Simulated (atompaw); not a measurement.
## Building the PAW (atompaw) potential for tantalum (Ta) (LDA (PW92), scalar-relativistic).

atompaw 4.2.0.5 was run on this input:

```
Ta 73
LDA-PW scalarrelativistic loggrid 2001 logderivrange -9 5 351
6 6 5 4 0 0
6 0 0
6 1 0
5 2 3
0 0 0
c
c
c
c
v
v
c
c
c
v
v
c
c
v
c
2
2.40 2.20 2.05 1.85
n
n
y
-0.7
n
bloechl besselshape
3 -0.5 ultrasoft
PWSCFOUT
UPFDX 0.0125d0 UPFXMIN -7.d0 UPFZMESH 73.d0
END
```

Command:

```bash
atompaw < Ta.input > Ta.log
```

Output (summary file):

```
Completed calculations for Ta (AE)

 Exchange-correlation type: LDA, Perdew-Wang correlation

 Radial integration grid is logarithmic
 r0 =   9.3554737E-05 h =   6.8294958E-03   n =      2001 rmax =   8.0000000E+01

 Scalar relativistic calculation

 AEatom converged in  36 iterations
   nz     =  73.00
   delta  =       4.071622352550E-16

 All Electron Orbital energies:
  n  l      occupancy      energy
  1  0      2.0000000E+00 -4.9487054E+03
  2  0      2.0000000E+00 -8.5128049E+02
  3  0      2.0000000E+00 -1.9586556E+02
  4  0      2.0000000E+00 -4.0804313E+01
  5  0      2.0000000E+00 -6.5329071E+00
  6  0      0.0000000E+00 -1.3792609E+00
  2  1      6.0000000E+00 -7.4642194E+02
  3  1      6.0000000E+00 -1.6468326E+02
  4  1      6.0000000E+00 -3.0570882E+01
  5  1      6.0000000E+00 -4.0597126E+00
  6  1      0.0000000E+00 -9.3276037E-01
  3  2      1.0000000E+01 -1.2823921E+02
  4  2      1.0000000E+01 -1.7472519E+01
  5  2      3.0000000E+00 -1.3693015E+00
  4  3      1.4000000E+01 -2.9872548E+00

 Total energy
   Total                    :   -31188.92522459544125

 ---
 Completed calculations for Ta (SC)

 Exchange-correlation type: LDA, Perdew-Wang correlation

 Radial integration grid is logarithmic
 r0 =   9.3554737E-05 h =   6.8294958E-03   n =      2001 rmax =   8.0000000E+01

 Scalar relativistic calculation

 SCatom converged in   4 iterations
   nz     =  73.00
   delta  =       3.262987239377E-15

 Valence Electron Orbital energies:
  n  l      occupancy      energy
   5  0      2.0000000E+00 -6.5329071E+00
   6  0      0.0000000E+00 -1.3792609E+00
   5  1      6.0000000E+00 -4.0597126E+00
   6  1      0.0000000E+00 -9.3276037E-01
   5  2      3.0000000E+00 -1.3693015E+00

 Total energy
   Total                    :   -31188.92522460713008
   Valence                  :     -706.20634243123698

 PAW parameters:
       lmax =            2
         rc =    2.4071839451267358
        irc =         1488
   rc_shape =    2.2026705764402972
    rc_vloc =    2.0572549840048375
    rc_core =    1.8569311746252777
   Vloc: Non norm-conserving form with l= 3;e=  -5.0000E-01
   Projector type: Bloechl + Gram-Schmidt ortho.
   Bessel compensation charge shape zeroed at   2.2027E+00

 Number of basis functions     6
 No.   n  nodes  l      Energy         Cp coeff         Occ
  1    5    4    0   -0.6532907E+01  0.4249162E+01  0.2000000E+01
  2    6    5    0   -0.1379261E+01  0.3827319E+00  0.0000000E+00
  3    5    3    1   -0.4059713E+01  0.5594211E+01  0.6000000E+01
  4    6    4    1   -0.9327604E+00  0.4620209E+01  0.0000000E+00
  5    5    2    2   -0.1369302E+01  0.4877455E+01  0.3000000E+01
  6  999    3    2   -0.7000000E+00  0.2828734E+02  0.0000000E+00

 Eigenvalues of overlap operator (in the basis of projectors):
    1        1.37880375E-02
    2        3.70211021E-01
    3        1.05300516E+00
    4        1.21033196E+00
    5        1.96132992E+00
    6        4.54269781E+00

 Orbital leakage outside PAW augmentation regions
   orb  is_core?  %out_of_sphere
   1 0    T           0.00
   2 0    T           0.00
   3 0    T           0.00
   4 0    T           0.00
   5 0    F           0.36
   6 0    F          68.02
   2 1    T           0.00
   3 1    T           0.00
   4 1    T           0.00
   5 1    F           2.12
   6 1    F          86.55
   3 2    T          -0.00
   4 2    T           0.00
   5 2    F          25.76
   4 3    T           0.13

 Summary of PAW energies
   Total valence energy     :   -706.20634242990297
   Smooth energy            :     54.62910213279967
   One center               :   -760.83544456270261
   Smooth kinetic           :     35.43062627374802
   Vloc energy              :     19.87091268315964
   Smooth exch-corr         :    -15.41274296291974
   One-center xc            :   -595.57169560515911
```

The run took about 17 s on one core of a shared server CPU.
